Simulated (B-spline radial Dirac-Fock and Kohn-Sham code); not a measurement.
# Scattering functions of Po⁶⁰⁺

System: the Po⁶⁰⁺ ion in the configuration [Ar] 3d6.

Input file task.json (cfg lists n, l and occupation; rrms is the nuclear radius in fm):

```json
{"items": [{
  "Z": 84,
  "q": 60,
  "cfg": [[1, 0, 2], [2, 0, 2], [2, 1, 6], [3, 0, 2], [3, 1, 6], [3, 2, 6]],
  "A": 209,
  "rrms": 5.5628,
  "do": ["scatter"],
  "s": [0.0, 0.05, 0.1, 0.15, 0.2, 0.25, 0.3, 0.35, 0.4, 0.45, 0.5, 0.6, 0.7, 0.8, 0.9, 1.0, 1.1, 1.2, 1.4, 1.6, 1.8, 2.0, 2.5, 3.0, 3.5, 4.0, 5.0, 6.0],
  "pz": [0, 0.1, 0.2, 0.3, 0.4, 0.5, 0.6, 0.8, 1.0, 1.2, 1.4, 1.6, 1.8, 2.0, 2.5, 3.0, 4.0, 5.0, 7.0, 10.0, 15.0, 20.0, 30.0, 40.0, 60.0, 100.0],
  "hv_scatter": [1000, 5000, 17479.3, 20000, 30000, 200000, 500000, 1000000]
}]}
```

Run with: `python xray_run.py task.json out`

These are calculated numbers from a B-spline atomic structure program; the model is configuration-average Dirac-Fock orbitals. f₀ is the Fourier transform of the spherical electron density, S the Waller-Hartree incoherent function, and s = sin θ/λ. The electron scattering factor follows from the Mott-Bethe formula f_e = 0.023934 Å⁻¹·(Z − f₀)/s².

```tsv
s (Å⁻¹)	f₀	S	f_e (Å)
0	24.000	0.000	–
0.05	23.992	0.007	574.491
0.1	23.969	0.029	143.679
0.15	23.929	0.064	63.899
0.2	23.875	0.114	35.976
0.25	23.804	0.177	23.052
0.3	23.719	0.254	16.031
0.35	23.619	0.345	11.797
0.4	23.504	0.448	9.049
0.45	23.375	0.564	7.165
0.5	23.231	0.693	5.818
0.6	22.904	0.984	4.062
0.7	22.525	1.320	3.003
0.8	22.100	1.694	2.315
0.9	21.631	2.102	1.843
1	21.124	2.540	1.505
1.1	20.584	3.003	1.254
1.2	20.015	3.485	1.063
1.4	18.813	4.490	0.796
1.6	17.557	5.521	0.621
1.8	16.286	6.548	0.500
2	15.033	7.549	0.413
2.5	12.154	9.842	0.275
3	9.828	11.771	0.197
3.5	8.113	13.352	0.148
4	6.923	14.650	0.115
5	5.541	16.651	0.075
6	4.719	18.143	0.053
```

f₀ starts at the number of electrons, 24, and has fallen to half at s ≈ 2.53 Å⁻¹. The sum of ⟨r²⟩ over the electrons is 0.4269 bohr². For an ion f_e diverges as s goes to zero, because of the net charge.
